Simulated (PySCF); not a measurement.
Al(Me)(OH)2(PH3) (CH₈AlO₂P), SMILES P.[OH][Al]([OH])[CH3] (of its parts, which are bonded in the computed structure), neutral, multiplicity 1.

Geometry optimised at PBE-D3(BJ)/def2-SVP. The structure was generated by enumeration; whether it is a known compound was not checked. The values are those of a single conformer.

Method: PBE-D3(BJ)/def2-SVP in PySCF.

Frequencies are harmonic and unscaled.

| mode | ν (cm⁻¹) | IR (km/mol) | moving atoms (share of kinetic energy) |
|---|---|---|---|
| 1 | 73 | 1.7 | O 57 %, H 20 %, P 12 % |
| 2 | 85 | 5.3 | H 33 %, O 26 %, C 22 %, P 12 % |
| 3 | 103 | 0.8 | H 94 % |
| 4 | 140 | 0.7 | H 85 % |
| 5 | 165 | 7.5 | P 51 %, O 21 %, H 16 %, C 10 % |
| 6 | 181 | 8.6 | H 36 %, O 32 %, C 14 %, Al 12 % |
| 7 | 212 | 25.3 | H 47 %, O 36 %, Al 10 % |
| 8 | 239 | 40.4 | Al 49 %, H 29 %, O 18 % |
| 9 | 251 | 65.0 | H 75 %, O 15 % |
| 10 | 313 | 79.5 | H 83 %, O 10 % |
| 11 | 328 | 46.5 | H 71 %, P 10 %, Al 9 % |
| 12 | 370 | 3.5 | H 80 %, P 13 % |
| 13 | 550 | 84.8 | H 47 %, O 25 %, C 25 % |
| 14 | 581 | 59.8 | H 63 %, C 23 %, O 8 % |
| 15 | 623 | 103.7 | H 64 %, O 33 % |
| 16 | 636 | 124.4 | H 72 %, C 18 % |
| 17 | 664 | 51.2 | H 71 %, C 16 %, O 13 % |
| 18 | 785 | 102.5 | Al 44 %, O 35 %, H 16 % |
| 19 | 855 | 117.4 | Al 49 %, O 40 %, H 10 % |
| 20 | 964 | 50.9 | H 91 % |
| 21 | 1069 | 14.0 | H 98 % |
| 22 | 1077 | 9.8 | H 98 % |
| 23 | 1164 | 27.4 | H 78 %, C 21 % |
| 24 | 1381 | 0.5 | H 95 % |
| 25 | 1384 | 1.9 | H 95 % |
| 26 | 2337 | 91.8 | H 97 % |
| 27 | 2396 | 18.0 | H 97 % |
| 28 | 2412 | 18.6 | H 97 % |
| 29 | 2960 | 5.9 | H 97 % |
| 30 | 3053 | 9.7 | H 91 %, C 9 % |
| 31 | 3059 | 10.2 | H 91 %, C 9 % |
| 32 | 3790 | 49.1 | H 94 % |
| 33 | 3816 | 49.4 | H 94 % |
